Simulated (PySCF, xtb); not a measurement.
Ga(H)(OH)(OMe) (CH5GaO2), SMILES [GaH]([OH])[O]C. One conformer was computed; it need not be the lowest.

Harmonic wavenumbers (cm⁻¹) from GFN2-xTB (xtb) at its own minimum, in rising order: 82, 85, 170, 221, 292, 329, 429, 450, 537, 585, 1078, 1128, 1131, 1405, 1472, 1475, 1904, 2935, 2943, 2950, 3676.

Q: What does PBE0-D3(BJ)/def2-SVP run with PySCF give at its own minimum? (The exact figures need the calculation; the answer reports its results.)

A: 75, 130, 141, 279, 339, 475, 595, 637, 712, 788, 1163, 1181, 1212, 1474, 1474, 1478, 2055, 3007, 3091, 3098, 3926. Paired by order, the mean absolute difference is 101 cm⁻¹ and the zero-point energies are 36.1 and 39.1 kcal/mol.
